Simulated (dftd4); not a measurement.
C2H6BF3O, charge +1, doublet, at the geometry of the source list (a state made from the parent by changing its charge; the spin is typed, not shown lowest); D4 for wb97x in dftd4 4.2.0.

The dftd4 input:
```
$ dftd4 mol.xyz --func wb97x --charge 1 --json dftd4.json --noedisp --property

# file mol.xyz
13

B     -0.84490000    -0.56930000     1.19510000
F     -0.12640000     0.22900000     2.01150000
F     -0.59430000    -1.87640000     1.32960000
F     -2.13210000    -0.22540000     1.07980000
C      1.11390000    -0.68050000    -0.54940000
O     -0.21590000    -0.20410000    -0.36920000
C     -0.34680000     1.18180000    -0.66980000
H      1.80810000    -0.16810000     0.12210000
H      1.10740000    -1.74470000    -0.32300000
H      1.40880000    -0.52090000    -1.58830000
H     -0.10490000     1.34040000    -1.72240000
H      0.31000000     1.78400000    -0.03640000
H     -1.38290000     1.45430000    -0.47960000
```

### Question
Predict the main parts of the log of this dftd4 run.

### Answer

```
                    ____  _____ _____     ____  _  _
      -------------|  _ \|  ___|_   _|---|  _ \| || |------------
     |             | | | | |_    | | ___ | | | | || |_           |
     |             | |_| |  _|   | ||___|| |_| |__   _|          |
     |             |____/|_|     |_|     |____/   |_|            |
     |             ===================================           |
     |            E. Caldeweyher, S. Ehlert & S. Grimme          |
     |          Mulliken Center for Theoretical Chemistry        |
     |                    University of Bonn                     |
      -----------------------------------------------------------

Rational (Becke-Johnson) damping: wb97x-D4-ATM
---------------------
  s6         1.0000
  s8         0.5093
  s9         1.0000
  a1         0.0662
  a2         5.4487
 alp        16.0000
--------------------

Atomic data, radii in Ångström:
------------------------------------------------------
   Z          R(cov)      r4/r2   hardness         EN
------------------------------------------------------
   5 B        1.0267     1.9286     0.3395     2.0400
   9 F        0.8533     1.2638     0.6693     3.9800
   6 C        1.0000     1.6431     0.4220     2.5500
   8 O        0.8400     1.3725     0.5869     3.4400
   1 H        0.4267     1.0622     0.4726     2.2000
------------------------------------------------------

Atomic reference systems (in atomic units):
----------------------------------------------------------------------------
   Z        #      CN     q+Z       C6(AA)   #      CN     q+Z       C6(AA)
----------------------------------------------------------------------------
   5 B      1  0.0000  5.0000     108.2943   2  0.9302  4.8954      83.5174
            3  1.8632  4.7985      66.2710   4  2.7915  4.7178      46.1170
            5  4.4133  4.6596      44.5254
   9 F      1  0.0000  9.0000       9.7374   2  0.7408  8.7523      11.7796
   6 C      1  0.0000  6.0000      49.3833   2  0.9189  5.8288      52.1688
            3  1.9079  5.8579      35.6972   4  2.8312  5.7775      35.8445
            5  3.7487  5.7435      28.6317   6  2.9183  5.8956      32.2504
            7  0.8556  6.2103      25.6194
   8 O      1  0.0000  8.0000      15.5711   2  0.8042  7.6453      20.8489
            3  1.6112  7.4012      24.8631   4  0.9798  8.0000      14.9880
   1 H      1  0.0000  1.0000       7.6362   2  0.8942  1.0000       3.0374
----------------------------------------------------------------------------

Atomic properties (in atomic units):
----------------------------------------------------------------------------
     #    Z              CN          q      C6(AA)        C8(AA)   alpha(0)
----------------------------------------------------------------------------
     1    5 B        2.7896     0.2668     29.7770     1186.5053     8.8954
     2    9 F        0.7221    -0.0692     10.0259      171.5563     3.6482
     3    9 F        0.7222    -0.0445      9.8045      167.7664     3.6077
     4    9 F        0.7222    -0.0403      9.7669      167.1238     3.6007
     5    6 C        3.6470    -0.0425     24.1854      699.4850     7.1436
     6    8 O        2.3200    -0.1776     16.8097      339.2284     5.5495
     7    6 C        3.6473    -0.0426     24.1870      699.5307     7.1436
     8    1 H        0.9241     0.1833      1.1871       14.3503     1.7039
     9    1 H        0.9248     0.2060      1.0689       12.9213     1.6168
    10    1 H        0.9243     0.1858      1.1736       14.1871     1.6941
    11    1 H        0.9243     0.1867      1.1688       14.1290     1.6907
    12    1 H        0.9241     0.1830      1.1893       14.3764     1.7054
    13    1 H        0.9248     0.2053      1.0723       12.9625     1.6194
----------------------------------------------------------------------------

Molecular properties (in atomic units):
----------------------------------------
 molecular C6                1220.2842
 molecular C8               27456.4904
----------------------------------------

Dispersion energy:      -1.4327660111740E-02 Eh

[Info] JSON dump of results written to 'dftd4.json'
```
